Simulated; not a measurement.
Values are calculated unless marked as measured or tabulated.
Au, 79 electrons, occupied as [Xe] 4f14 5d10 6s1. Code: a radial shooting solver on a logarithmic mesh with Libxc functionals. Model: scalar-relativistic Kohn-Sham, PW91, spin-unpolarised, spherical densities, finite nucleus; Fermi nuclear charge, rms radius 5.4371 fm.

Local quantities along the radius. ELF = 1/(1 + alpha^2) is the electron localisation function; alpha = (tau - tau_W)/tau_unif compares the Pauli kinetic energy density with that of the uniform gas; -r V(r) is the screened charge that the Kohn-Sham potential presents (atomic units); 4 pi r^2 rho is in e/bohr; r v_xc is r times the local exchange-correlation potential (hartree bohr). tau is taken from the large components.

| r (bohr) | ELF | alpha | -r V(r) | 4 pi r^2 rho | r v_xc |
|---|---|---|---|---|---|
| 0.00136 | 0.999 | 0.02493 | 78.36 | 16.21 | -0.1642 |
| 0.001858 | 0.999 | 0.02843 | 78.09 | 24.94 | -0.1943 |
| 0.002518 | 0.999 | 0.03401 | 77.75 | 36.88 | -0.2317 |
| 0.003413 | 0.998 | 0.04340 | 77.29 | 52.53 | -0.2771 |
| 0.004625 | 0.996 | 0.06014 | 76.68 | 71.15 | -0.3294 |
| 0.006268 | 0.992 | 0.09254 | 75.87 | 90.13 | -0.3858 |
| 0.008564 | 0.974 | 0.1646 | 74.78 | 105.0 | -0.4424 |
| 0.01161 | 0.901 | 0.3320 | 73.40 | 109.5 | -0.4888 |
| 0.01573 | 0.656 | 0.7245 | 71.64 | 103.7 | -0.5218 |
| 0.02132 | 0.368 | 1.310 | 69.41 | 97.11 | -0.5480 |
| 0.02889 | 0.383 | 1.269 | 66.65 | 106.3 | -0.6138 |
| 0.03947 | 0.644 | 0.7438 | 63.21 | 133.8 | -0.7670 |
| 0.05349 | 0.738 | 0.5961 | 59.13 | 148.1 | -0.8811 |
| 0.0725 | 0.518 | 0.9653 | 54.31 | 128.7 | -0.9061 |
| 0.09825 | 0.357 | 1.341 | 48.79 | 115.9 | -0.9371 |
| 0.1332 | 0.639 | 0.7517 | 42.75 | 135.6 | -1.157 |
| 0.1819 | 0.658 | 0.7209 | 36.05 | 118.7 | -1.222 |
| 0.2465 | 0.284 | 1.587 | 29.27 | 77.13 | -1.102 |
| 0.3341 | 0.576 | 0.8588 | 22.67 | 85.91 | -1.355 |
| 0.4528 | 0.701 | 0.6536 | 16.55 | 78.52 | -1.469 |
| 0.6137 | 0.402 | 1.219 | 11.55 | 40.01 | -1.265 |
| 0.8318 | 0.407 | 1.207 | 7.731 | 23.49 | -1.192 |
| 1.136 | 0.649 | 0.7348 | 4.798 | 17.04 | -1.237 |
| 1.54 | 0.519 | 0.9626 | 2.804 | 9.103 | -1.117 |
| 2.087 | 0.336 | 1.404 | 1.628 | 3.893 | -0.9527 |
| 2.829 | 0.229 | 1.835 | 0.9963 | 1.432 | -0.7820 |
| 3.834 | 0.126 | 2.637 | 0.6089 | 0.3970 | -0.5599 |
| 5.237 | 0.042 | 4.793 | 0.4474 | 0.06948 | -0.4407 |
| 7.098 | 0.007 | 12.09 | 0.3305 | 0.006943 | -0.3300 |
| 9.619 | 0.000 | 60.98 | 0.01039 | 0.0002380 | -0.01038 |

On this mesh the ELF has minima near r = 0.025, 0.098, 0.25, 0.71 bohr, which separate the shells, and maxima near 0.053 (0.74), 0.16 (0.72), 0.39 (0.70), 1.1 (0.65).

The run behind this needed 0.23 s of wall time on one thread of Arm Neoverse N1. The host was shared, so the time is rough.
